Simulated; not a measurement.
Several settings on one geometry of CdMe(vinyl) (C₃H₆Cd) (that of the charge 0 singlet, PBE-D4/def2-SVP). The program on 4 threads of Arm Neoverse V1 on a shared host; times are rough.

```xyz
10

Cd   -0.1112   -0.2688    0.4763
C    -0.2301    0.0459    2.5689
H    -0.9568    0.8497    2.8031
H     0.7578    0.3393    2.9775
H    -0.5581   -0.8794    3.0842
C     0.0125   -0.5647   -1.6087
C     0.3330    0.4010   -2.4956
H    -0.1952   -1.5706   -2.0243
H     0.5602    1.4404   -2.1967
H     0.3880    0.2073   -3.5846
```

Totals from different functionals, basis sets or treatments of relativity can't be compared as stabilities.

In the def2 sets Cd takes a core potential; there is no spin–orbit coupling. LC-ωPBE has ω = 0.4 bohr⁻¹.

The spins typed aren't always the lowest for that charge.

Task: Give the basis size and estimate the energy, ⟨S²⟩, dipole and time of these runs.

| run | method | charge | state | further keys |
| --- | --- | --- | --- | --- |
| 1 | UKS LC-ωPBE/def2-TZVP | 1 | doublet | fitting: {mean_field: def2-universal-jkfit}; scf: {omitted_lower_state_checks: [starts]}; forces asked |
| 2 | UKS r2SCAN50/def2-TZVP | 0 | singlet | forces asked |
| 3 | RKS PBE0/def2-TZVP | 0 | singlet | final_grid: {core_spheres: 5, valence_spheres: 4, degree: 11}; nuclear_model: gaussian; scf: {lower_state_search: off}; forces asked |

Result: 
```csv
run,functions,energy (Eh),⟨S²⟩,dipole (D),wall time
1,169,-285.2826,0.80,–,4.5 s
2,169,-285.5667,0.00,0.28,14 s
3,169,-285.5271,–,0.30,1.4 s
```
